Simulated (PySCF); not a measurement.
Input for PySCF, for dichloro(ethyl)(methyl)germane with one C–H bond (C1–H7) stretched far past its normal length:
```python
from pyscf import gto, scf, mcscf
import numpy

mol = gto.Mole()
mol.atom = '''
    C     2.06534993   -1.46675630   -1.35955250
    C     1.61937151   -0.04510155   -1.05541133
    Ge   -0.16981370    0.03751815   -0.11928794
    C    -1.73628163   -0.77842896   -1.06246175
    Cl   -0.63345273    2.08539127    0.28095176
    Cl    0.00999863   -0.92021537    1.78235099
    H     0.37906282   -2.64781168   -2.96625624
    H     2.13189966   -2.05090856   -0.44412234
    H     3.04460943   -1.46096422   -1.83547189
    H     1.54161085    0.53595187   -1.97400029
    H     2.34783851    0.45123308   -0.41324534
    H    -1.58297477   -1.84514673   -1.18869441
    H    -2.63526632   -0.62038667   -0.47379252
    H    -1.86832860   -0.31776672   -2.03604039
'''
mol.basis = 'sto-3g'
mol.verbose = 4
mol.build()

mf = scf.RHF(mol)
mf.kernel()
mc = mcscf.CASSCF(mf, 6, 4)
mc.fix_spin_(ss=0.0)
mc = mc.state_average_([0.5, 0.5])
mc.kernel()
```

### Question
What does this run give for the SCF-reference HOMO energy, SCF-reference dipole moment, SCF-reference HOMO-LUMO gap, nuclear repulsion energy, SCF-reference Mulliken (on the basis functions themselves) charges in atom order, number of basis functions?

### Answer

The SCF-reference HOMO energy comes out as -5.98 eV. The SCF-reference dipole moment is 3.05 D and the SCF-reference HOMO-LUMO gap comes out as 8.07 eV. The nuclear repulsion energy comes out as 686.6591 Eh and the SCF-reference Mulliken (on the basis functions themselves) charges in atom order is C1 -0.07, C2 -0.25, Ge3 0.94, C4 -0.33, Cl5 -0.37, Cl6 -0.37, H7 -0.07, H8 0.07, H9 0.07, H10 0.07, H11 0.08, H12 0.08, H13 0.08, H14 0.07. The number of basis functions is 59. The orbital energies, dipole moment and charges are those of closed-shell RHF with the C1–H7 bond stretched, not of the molecule at its normal geometry.
